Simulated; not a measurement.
`[CH3][W](=[O])(=[O])[F]` and `[O]=[W](=[O])([F])[Cl]` differ in one atom or group.

PBE0-D4/def2-TZVP geometries, multiplicity 1.

Elements past krypton have def2 core potentials.

```
                                      property  `[CH3][W](=[O])(=[O])[F]`
       HOMO–LUMO gap (ωB97M-V/def2-TZVPP) / eV                      11.34
           HOMO energy (B3LYP/def2-TZVPP) / eV                      -9.01
         LUMO energy (ωB97M-V/def2-TZVPP) / eV                      -0.30
zero-point energy (PBE0-D4/def2-TZVP) / kJ/mol                      116.1
          HOMO–LUMO gap (PBE0/def2-TZVPP) / eV                       6.81
         HOMO energy (ωB97M-V/def2-TZVPP) / eV                     -11.64
```

Problem. What does the change do to each property? (Estimate.)

Solution. The program gave:
```
                                      property  `[O]=[W](=[O])([F])[Cl]`  shift
       HOMO–LUMO gap (ωB97M-V/def2-TZVPP) / eV                     11.29  -0.05
           HOMO energy (B3LYP/def2-TZVPP) / eV                     -9.48  -0.47
         LUMO energy (ωB97M-V/def2-TZVPP) / eV                     -0.80  -0.50
zero-point energy (PBE0-D4/def2-TZVP) / kJ/mol                      26.6  -89.5
          HOMO–LUMO gap (PBE0/def2-TZVPP) / eV                      6.81   0.00
         HOMO energy (ωB97M-V/def2-TZVPP) / eV                    -12.09  -0.45
```

The zero-point energy changes by -89.5 kJ/mol with -9 modes.

B3LYP here is the variant with VWN-RPA as its local correlation; programs differ in this.

Wall-clock times of runs on species here (5 to 8 atoms): PBE0-D4/def2-TZVPP single point (2 runs), 1.7 to 2.1 s each; B97M-V/def2-TZVPP single point (2 runs), 4.7 to 6.5 s each; wB97M-V/def2-TZVPP single point (2 runs), 6 to 8.5 s each; PBE0-D4/def2-TZVP relaxation (2 runs), 13 to 14 s each; PBE0-D4/def2-TZVP vibrational analysis (2 runs), 33 to 67 s each. They ran on 4 threads of Arm Neoverse V2 or Intel Xeon Platinum 8488C. The hosts were shared with other jobs. The program was a development build.
